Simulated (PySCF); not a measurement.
PySCF 2.14 output of an unrestricted M06-2X calculation on a single atom or ion in aug-cc-pVTZ-PP with one added diffuse shell each of d, f type with ECP60MDF (6s5p5d3f, 67 functions), with a scalar-relativistic core potential:

```
SCF conv_tol = 1e-09
number electrons alpha = 13  beta = 10
    Y. Zhao and D. G. Truhlar.,  Theor. Chem. Acc. 120, 215 (2008)
    Y. Zhao and D. G. Truhlar.,  Theor. Chem. Acc. 120, 215 (2008)
cycle= 1 E= -261.354891411281  delta_E= -0.00605  |g|= 0.0132  |ddm|= 0.602
cycle= 2 E= -261.35500835078  delta_E= -0.000117  |g|= 0.00216  |ddm|= 0.0617
cycle= 3 E= -261.355011808106  delta_E= -3.46e-06  |g|= 0.000489  |ddm|= 0.0113
cycle= 4 E= -261.3550118699  delta_E= -6.18e-08  |g|= 5.44e-05  |ddm|= 0.00136
cycle= 5 E= -261.355011871036  delta_E= -1.14e-09  |g|= 2.18e-06  |ddm|= 0.000178
cycle= 6 E= -261.355011871038  delta_E= -2.56e-12  |g|= 7.05e-08  |ddm|= 5.01e-06
converged SCF energy = -261.355011871038  <S^2> = 3.7538741  2S+1 = 4.0019366
```

The run itself started from symmetry-adapted Hartree-Fock orbitals and held the occupation by maximum overlap, on a logarithmic radial grid, so the iterations belong to that start.

Q: Which element, charge and spin multiplicity is this?

A: At²⁺ (astatine, charge +2), multiplicity 4; the state was [Xe] 4f14 5d10 6s2 6p3, high-spin 4S determinant.

Energies and moments cover only the electrons outside the core potential. Spin-orbit coupling, which splits the p, d and f shells strongly at this Z, is absent. Spin-orbit coupling is strong in this species (close to jj coupling), so the high-spin LS determinant is a model state, not a physical level.
